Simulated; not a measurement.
Reactions of C₂H₆O₃Si (`O=C[SiH](O)CO`).

Program: an electronic-structure code. Geometries: PBE0-D4/def2-TZVP. ΔE: electronic, gas phase. CCSD(T)/CBS adds triple-zeta CCSD(T) − MP2 to the extrapolated MP2 energy (def2 sets, frozen cores). This one scheme is used for every species, atoms too. Open shells (•) are unrestricted, without spin–orbit coupling. Spin–orbit coupling would lower the free atoms: a little for C, O, Si. Each species was taken in one conformer, which may not be the lowest.

Task: Order these by ΔE at CCSD(T)/CBS, lowest first. (An estimate is asked.)
A. `O=C[SiH](O)CO` → `CO[SiH](O)C=O`
B. `O=C[SiH](O)CO` + H₂ → `C[SiH](O)C=O` + H₂O
C. `O=C[SiH](O)CO` + H₂S → `O=C[SiH](O)S` + CH₃OH
D. `O=C[SiH](O)CO` + fluoromethane → `O=C[SiH](O)CF` + CH₃OH
E. `O=C[SiH](O)CO` + NH₃ → `N[SiH](C=O)CO` + H₂O
F. `O=C[SiH](O)CO` + H₂ → `OC[SiH2]O` + `C=O`
G. `O=C[SiH](O)CO` → 2 C• + 6 H• + 3 O• + Si•

Result: B (-138.7 kJ/mol), A (-122.1 kJ/mol), C (-77.8 kJ/mol), F (-22.8 kJ/mol), D (+8.4 kJ/mol), E (+47.8 kJ/mol), G (+4681.6 kJ/mol).

Largest T1 diagnostic: 0.015, for `C=O`.

Wall-clock times of runs on species here: PBE0-D4/def2-TZVP relaxation (14 runs), 0.15 s to 3.4 min each. They ran on 2 to 4 threads of various AMD EPYC, Arm Neoverse and Intel Xeon processors (where recorded), plus one NVIDIA H100 GPU for one of the runs. Some shared hosts and GPUs; development build.
